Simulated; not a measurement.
Cu(CNMe)Cl (C2H3ClCuN). Total charge 0; singlet. Geometry B3LYP-D4/def2-SVP, basis def2-TZVP.

```
atom    x (Å)    y (Å)    z (Å)
  C1   0.0658  -0.7845   0.3358
  C2  -0.1325   1.5822  -0.6775
 Cl3   0.3679  -4.3961   1.8825
 Cu4   0.2063  -2.4634   1.0549
  N5  -0.0238   0.2857  -0.1226
  H6  -1.1022   2.0258  -0.4053
  H7  -0.0576   1.5276  -1.7741
  H8   0.6760   2.2226  -0.2937
```

```json
{"run": "A", "HOMO (eV)": "-5.90", "LUMO (eV)": "-1.94"}
{"run": "B", "HOMO (eV)": "-5.59", "LUMO (eV)": "-2.02"}
{"run": "C", "HOMO (eV)": "-6.89", "LUMO (eV)": "-1.21"}
{"run": "D", "HOMO (eV)": "-9.23", "LUMO (eV)": "0.98"}
{"run": "E", "HOMO (eV)": "-5.66", "LUMO (eV)": "-2.11"}
```

Another isomer (singlet) lies 0.55 eV lower at PBE0-D4/def2-TZVP; other spin states weren't run for this one.

Question: The runs used PBE, PBE0, r2SCAN, revPBE, ωB97X-V. Estimate which is which.

Answer: A r2SCAN (0 % exact exchange); B revPBE (0 % exact exchange); C PBE0 (25 % exact exchange); D ωB97X-V (range-separated); E PBE (0 % exact exchange). Exact exchange lowers occupied and raises empty levels; among semilocal functionals meta-GGAs tend to open the gap a little, and such runs are hard to tell apart. The gap grows from 3.55 eV (PBE) to 10.21 eV (ωB97X-V).

Cost: 5 timed runs behind this (inputs of 8 atoms) needed 3.6 to 14 s of wall time each (median 5.5 s), on 2 threads of Arm Neoverse V1. Among them: PBE0-D4/def2-TZVP single point, 5.5 s; wB97X-V/def2-TZVP single point, 14 s. Each time covers all that its run computed. The hosts were shared with other jobs. The program was a development build.
